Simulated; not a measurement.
Values are calculated unless marked as measured or tabulated.
Species: Fr II. Configuration: [Rn]. Level of theory: scalar-relativistic Kohn-Sham, r2SCAN, spin-polarised, spherical densities, finite nucleus; meta-GGA in the generalised Kohn-Sham scheme; Fermi nuclear charge, rms radius 5.6951 fm (a radial shooting solver on a logarithmic mesh with Libxc functionals).

Unscreened Slater integrals over Kohn-Sham orbitals (hartree). They are taken over the spin-up orbitals.

integral      value
F0(6p,6p)   0.40432
F2(6p,6p)   0.21982
F0(6p,6s)   0.44502
G1(6p,6s)   0.27639
F0(6p,5d)   0.49787
F2(6p,5d)   0.15825
G1(6p,5d)  0.051334
G3(6p,5d)  0.046674
F0(6p,5p)   0.50918
F2(6p,5p)   0.12950
G0(6p,5p)  0.021758
G2(6p,5p)  0.029738
F0(6s,6s)   0.50715
F0(6s,5d)   0.60143
G2(6s,5d)   0.10908
F0(6s,5p)   0.62113
G1(6s,5p)  0.050288
F0(5d,5d)   0.87076
F2(5d,5d)   0.46018
F4(5d,5d)   0.31112
F0(5d,5p)   0.94924
F2(5d,5p)   0.49161
G1(5d,5p)   0.60839
G3(5d,5p)   0.38197
F0(5p,5p)    1.0586
F2(5p,5p)   0.57248

Time and hardware: the run behind this took 0.24 s (wall time) on one thread (processor not recorded).
